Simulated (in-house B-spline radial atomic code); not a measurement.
Orbital energies and mean radii along the 52-electron series, configuration 1s2 2s2 2p6 3s2 3p6 3d10 4s2 4p6 4d10 4f5/2(6). The effective charge is n√(-2ε), a non-relativistic measure. Computed with an all-electron radial atomic-structure program (B-spline basis): Dirac-Hartree-Fock, jj configuration that fills j = l - 1/2 first, finite nuclei.

```json
{"ion": "At33+", "Z": "85", "energy of 3d3/2 (Eh)": "-151.92", "mean radius of 3d3/2 (bohr)": "0.14933", "energy of 4d3/2 (Eh)": "-59.858", "mean radius of 4d3/2 (bohr)": "0.36992", "energy of 4s1/2 (Eh)": "-79.238", "mean radius of 4s1/2 (bohr)": "0.35054", "energy of 4p1/2 (Eh)": "-74.266", "mean radius of 4p1/2 (bohr)": "0.3486", "effective charge of 3d3/2": "52.293"}
{"ion": "Rn34+", "Z": "86", "energy of 3d3/2 (Eh)": "-157.92", "mean radius of 3d3/2 (bohr)": "0.14703", "energy of 4d3/2 (Eh)": "-62.788", "mean radius of 4d3/2 (bohr)": "0.36293", "energy of 4s1/2 (Eh)": "-82.893", "mean radius of 4s1/2 (bohr)": "0.34407", "energy of 4p1/2 (Eh)": "-77.799", "mean radius of 4p1/2 (bohr)": "0.3419", "effective charge of 3d3/2": "53.316"}
{"ion": "Fr35+", "Z": "87", "energy of 3d3/2 (Eh)": "-164.05", "mean radius of 3d3/2 (bohr)": "0.1448", "energy of 4d3/2 (Eh)": "-65.785", "mean radius of 4d3/2 (bohr)": "0.35619", "energy of 4s1/2 (Eh)": "-86.644", "mean radius of 4s1/2 (bohr)": "0.33778", "energy of 4p1/2 (Eh)": "-81.426", "mean radius of 4p1/2 (bohr)": "0.33539", "effective charge of 3d3/2": "54.34"}
{"ion": "Ra36+", "Z": "88", "energy of 3d3/2 (Eh)": "-170.3", "mean radius of 3d3/2 (bohr)": "0.14262", "energy of 4d3/2 (Eh)": "-68.851", "mean radius of 4d3/2 (bohr)": "0.3497", "energy of 4s1/2 (Eh)": "-90.489", "mean radius of 4s1/2 (bohr)": "0.33167", "energy of 4p1/2 (Eh)": "-85.146", "mean radius of 4p1/2 (bohr)": "0.32908", "effective charge of 3d3/2": "55.365"}
{"ion": "Ac37+", "Z": "89", "energy of 3d3/2 (Eh)": "-176.67", "mean radius of 3d3/2 (bohr)": "0.14051", "energy of 4d3/2 (Eh)": "-71.985", "mean radius of 4d3/2 (bohr)": "0.34342", "energy of 4s1/2 (Eh)": "-94.433", "mean radius of 4s1/2 (bohr)": "0.32572", "energy of 4p1/2 (Eh)": "-88.962", "mean radius of 4p1/2 (bohr)": "0.32294", "effective charge of 3d3/2": "56.391"}
{"ion": "Th38+", "Z": "90", "energy of 3d3/2 (Eh)": "?", "mean radius of 3d3/2 (bohr)": "?", "energy of 4d3/2 (Eh)": "?", "mean radius of 4d3/2 (bohr)": "?", "energy of 4s1/2 (Eh)": "?", "mean radius of 4s1/2 (bohr)": "?", "energy of 4p1/2 (Eh)": "?", "mean radius of 4p1/2 (bohr)": "?", "effective charge of 3d3/2": "?"}
{"ion": "Pa39+", "Z": "91", "energy of 3d3/2 (Eh)": "?", "mean radius of 3d3/2 (bohr)": "?", "energy of 4d3/2 (Eh)": "?", "mean radius of 4d3/2 (bohr)": "?", "energy of 4s1/2 (Eh)": "?", "mean radius of 4s1/2 (bohr)": "?", "energy of 4p1/2 (Eh)": "?", "mean radius of 4p1/2 (bohr)": "?", "effective charge of 3d3/2": "?"}
{"ion": "U40+", "Z": "92", "energy of 3d3/2 (Eh)": "-196.52", "mean radius of 3d3/2 (bohr)": "0.13448", "energy of 4d3/2 (Eh)": "-81.799", "mean radius of 4d3/2 (bohr)": "0.32583", "energy of 4s1/2 (Eh)": "-106.85", "mean radius of 4s1/2 (bohr)": "0.30883", "energy of 4p1/2 (Eh)": "-101", "mean radius of 4p1/2 (bohr)": "0.30555", "effective charge of 3d3/2": "59.475"}
{"ion": "Np41+", "Z": "93", "energy of 3d3/2 (Eh)": "-203.38", "mean radius of 3d3/2 (bohr)": "0.13257", "energy of 4d3/2 (Eh)": "-85.207", "mean radius of 4d3/2 (bohr)": "0.32034", "energy of 4s1/2 (Eh)": "-111.2", "mean radius of 4s1/2 (bohr)": "0.30347", "energy of 4p1/2 (Eh)": "-105.21", "mean radius of 4p1/2 (bohr)": "0.30006", "effective charge of 3d3/2": "60.505"}
```

Problem. Fill in the row of Th38+.

Solution. energy of 3d3/2 (Eh): -183.16; mean radius of 3d3/2 (bohr): 0.13845; energy of 4d3/2 (Eh): -75.188; mean radius of 4d3/2 (bohr): 0.33736; energy of 4s1/2 (Eh): -98.472; mean radius of 4s1/2 (bohr): 0.31994; energy of 4p1/2 (Eh): -92.874; mean radius of 4p1/2 (bohr): 0.31698; effective charge of 3d3/2: 57.418.

Problem. Fill in the row of Pa39+.

Solution. energy of 3d3/2 (Eh): -189.78; mean radius of 3d3/2 (bohr): 0.13644; energy of 4d3/2 (Eh): -78.459; mean radius of 4d3/2 (bohr): 0.3315; energy of 4s1/2 (Eh): -102.61; mean radius of 4s1/2 (bohr): 0.3143; energy of 4p1/2 (Eh): -96.885; mean radius of 4p1/2 (bohr): 0.31119; effective charge of 3d3/2: 58.446.

Problem. How does the screening of 3d3/2 change?

Solution. Z less the effective charge goes from 32.71 at Z = 85 to 32.50 at Z = 93; as the effective charge is taken from the energy by the non-relativistic formula, relativistic binding enters this too.

Time and hardware: 9 timed runs behind this took 0.49 to 0.8 s of wall time each (median 0.74 s), on one thread (processor not recorded).
